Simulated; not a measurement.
Calculated with an electronic-structure code (gas phase, PBE0-D4/def2-TZVP geometries, no zero-point term in ΔE). CBS: MP2 limit from def2 TZ/QZ plus the TZ coupled-cluster correction, frozen cores. This one scheme is used for every species. DFT in def2-TZVPP. Each species was taken in one conformer, which may not be the lowest.

Consider the redistribution: `FB(Cl)Cl` + `[SiH3][CH2][AlH][Cl]` → `FB(Cl)C[SiH3]` + `[Cl][AlH][Cl]`.

```
 level  ΔE (kJ/mol)
PBE-D4        -85.6
B2PLYP        -94.7
```

(1) What does CCSD(T)/CBS give? (Best estimate.)

Largest T1 diagnostic among the species: 0.012.

Results:

(1) The calculation gave: -96.6 kJ/mol. The listed levels differ from it by 11.0, 1.9 kJ/mol.

From PBE to PBE0 (25 % exact exchange), in def2-TZVPP and without D4, ΔE moves by −5.3 kJ/mol. In def2-TZVPP, CCSD(T) changes the Hartree–Fock value by +15.0 kJ/mol (the triples alone add +2.7 kJ/mol) and MP2 changes it by +15.0 kJ/mol.

CCSD(T)/CBS has its own doubt, a few kJ/mol and more with outer-core shells, so smaller differences from it don't rank the levels.

Wall times of runs on species here (4 to 10 atoms): PBE-D4/def2-TZVPP single point (4 runs), 0.8 to 7 s each; CCSD(T)/def2-TZVPP single point (4 runs), 2.4 s to 6.2 min each. They ran on 2 to 4 threads of various Arm Neoverse and Intel Xeon processors. The hosts were shared, and the program was a development build.
